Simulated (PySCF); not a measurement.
Level of theory: PBE-D3(BJ)/def2-TZVP // B3LYP-D3(BJ)/def2-SVP (PySCF). All species are isolated molecules in the gas phase. One relaxed conformer stands for a flexible species; it need not be the lowest. 

Reference species: [In(CH3)3(NH3)] (neutral, multiplicity 1).

```
Quantity         Result
-------------  --------
HOMO           -5.27 eV
HOMO–LUMO gap   4.32 eV
```

Changed species: [In(CH3)3(pyridine)] (adduct with pyridine; the reference has adduct with NH3).

What does the change do to the HOMO and HOMO–LUMO gap?

the HOMO rises by 0.13 eV, to -5.14 eV; the HOMO–LUMO gap falls by 1.82 eV, to 2.50 eV.
